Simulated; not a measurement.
`[SeH][SiH]1BS1` + `CC(=O)[SiH2]N` → `N[SiH2]C(=O)[SeH]` + `C[SiH]1BS1`  (redistribution)

Gas-phase electronic energies from the program, PBE0-D4/def2-TZVP geometries. CCSD(T)/CBS is the MP2 limit (def2-TZVPP, def2-QZVPP) plus CCSD(T) − MP2 in def2-TZVPP, frozen cores. For Se outer-core shells are correlated without core-valence functions, which leaves a few kJ/mol of doubt a bond. Scalar relativity is left out up to krypton. Each species was taken in one conformer, which may not be the lowest.

Task: Is it downhill or uphill in electronic energy at CCSD(T)/CBS, and by how much? (An estimate is asked.)

Result: Computed: Uphill: ΔE = +37.1 kJ/mol.

Task: What do these levels give: MP2/def2-TZVPP, CCSD(T)/def2-TZVPP, HF/def2-QZVPP, MP2/def2-QZVPP, SCS-MP2/def2-QZVPP, CCSD/CBS(def2)? (Best estimate.)

Result: The calculation gave: MP2/def2-TZVPP 32.5, CCSD(T)/def2-TZVPP 34.0, HF/def2-QZVPP 53.3, MP2/def2-QZVPP 34.2, SCS-MP2/def2-QZVPP 36.2, CCSD/CBS(def2) 42.0 kJ/mol.

Largest T1 diagnostic among the species: 0.015.

In def2-TZVPP, CCSD(T) changes the Hartree–Fock value by −19.8 kJ/mol (the triples alone add −4.9 kJ/mol) and MP2 changes it by −21.2 kJ/mol. From PBE to PBE0 (25 % exact exchange), in def2-TZVPP and without D4, ΔE moves by +11.2 kJ/mol.

Wall times of runs on species here (7 to 12 atoms): PBE0-D4/def2-TZVPP single point (4 runs), 2.4 to 4.2 s each on 2 to 4 threads; PBE0-D4/def2-TZVP vibrational analysis (2 runs), 2.2 to 2.3 min each on 2 threads. They ran on Arm Neoverse V2 or Intel Xeon Platinum 8488C. The hosts were shared with other jobs. The program was a development build.
